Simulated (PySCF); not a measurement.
Static response to an electric field

Compound: [W(CN)(CO)5]-, C6NO5W (charge -1 and singlet state).
Cartesian coordinates in Å at the PBE0-D3(BJ)/def2-SVP level; atoms count from 1:
```xyz
13
C6NO5W angstrom
W      0.0047   -0.0036   -0.0639
C     -0.0191   -0.0136    2.1437
N     -0.0353   -0.0179    3.3117
C      0.0244    0.0051   -2.0810
O      0.0351    0.0101   -3.2415
C      2.0614   -0.0006    0.0020
O      3.2114    0.0017    0.0301
C     -2.0528   -0.0071   -0.0404
O     -3.2031   -0.0098   -0.0392
C     -0.0016    2.0529   -0.0031
O     -0.0078    3.2029    0.0248
C      0.0063   -2.0609   -0.0201
O      0.0072   -3.2111   -0.0010
```

Level: PBE0/def2-SVPD (PySCF), static field, nuclei fixed, core orbitals frozen in the response. The polarisability tensor in these axes (au):

```
x   157.73  -0.03   0.04
y    -0.03 157.68   0.01
z     0.04   0.01 153.09
```

Task: What are the eigenvalues, a third of the trace, and Δα (Δα² = ½Σ(αi − αj)² over the three pairs)?

Result: Principal values 153.09, 157.67 and 157.75 au; mean 156.17 au = 23.14 Å³ = 25.75 × 10⁻⁴⁰ C²·m²/J; Δα = 4.62 au (3 % of the mean).

Task: In TDDFT the mean static polarisability is Σ f/ω² over all singlet excitations (ω in hartree). How much of it do the 10 lowest give? Their energies (eV) and oscillator strengths: 3.24, 0.0000; 3.28, 0.0000; 3.37, 0.0082; 3.37, 0.0081; 3.43, 0.0000; 3.47, 0.0094; 3.72, 0.0000; 3.85, 0.0001; 3.85, 0.0001; 4.24, 0.0000.

Result: They add up to 1.66 au, 1.1 % of the 156.17 au; the largest single term is 0.58 au, from the state at 3.47 eV. Terms in order: 0.00, 0.00, 0.53, 0.53, 0.00, 0.58, 0.00, 0.01, 0.01, 0.00 au. Higher excitations give the rest. The strengths listed sum to 0.026.

Task: What depolarisation ratio follows for Rayleigh scattering of linearly polarised light, taking the static tensor?

Result: ρ = 3Δα²/(45ᾱ² + 4Δα²) = 63.9/(1097515 + 85.2) = 5.82e-05.

Geometry: PBE0-D3(BJ)/def2-SVP; no solvent, vibrations or thermal averaging. Atoms past krypton carry effective core potentials; spin–orbit coupling is left out. The geometry's basis has no diffuse functions.

The TDDFT PBE0/def2-SVPD run behind this (13 atoms in its input) took 4.2 min (wall time) on one thread of AMD EPYC, with a peak memory of 1.5 GiB. The host was shared with other jobs, which can slow a run.
